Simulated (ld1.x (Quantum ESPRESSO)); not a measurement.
# Pseudopotential generation for gadolinium (Gd): RRKJ, BLYP, scalar-relativistic.

```json
{"Element": "Gd (Z = 64)", "Generator": "ld1.x (Quantum ESPRESSO) 7.5", "Type": "norm-conserving RRKJ (Kleinman–Bylander form)", "Functional": "BLYP", "Relativity": "scalar-relativistic", "Frozen core": "[Xe]", "Valence charge": "10", "Reference configuration": "4f7 5d1 6s1 6p1", "Partial waves": "6s (bound): rc 3.10 bohr; 6p (bound): rc 4.20 bohr; 5d (bound): rc 2.05 bohr; 4f (bound): rc 1.50 bohr", "Local potential": "all-electron potential smoothed inside 2.65 bohr (lloc = -2)", "Core correction": "a·sin(br)/r model core inside 1.55 bohr", "rho0": "0.01"}
```

All-electron outer shells of the reference configuration (BLYP, scalar-relativistic, ld1.x):

| shell | level (eV) | outermost node (bohr) | outermost maximum (bohr) |
| --- | --- | --- | --- |
| 5s | -50.81 | 0.65 | 1.20 |
| 5p | -28.31 | 0.70 | 1.35 |
| 4f | -9.75 | – | 0.56 |
| 6s | -4.76 | 1.60 | 3.29 |
| 5d | -3.43 | 0.79 | 1.95 |
| 6p | -1.75 | 1.92 | 4.44 |

Task: Does this generation succeed?

Result: No. ld1.x (Quantum ESPRESSO) 7.5 stopped with "compute_chi: n is too large": the Bessel-function wave could not be built (negative determinant in compute_phi), and the routine for χ then failed on it.

Run time: the run behind this lasted 0.17 s of wall time on one thread (processor not recorded).
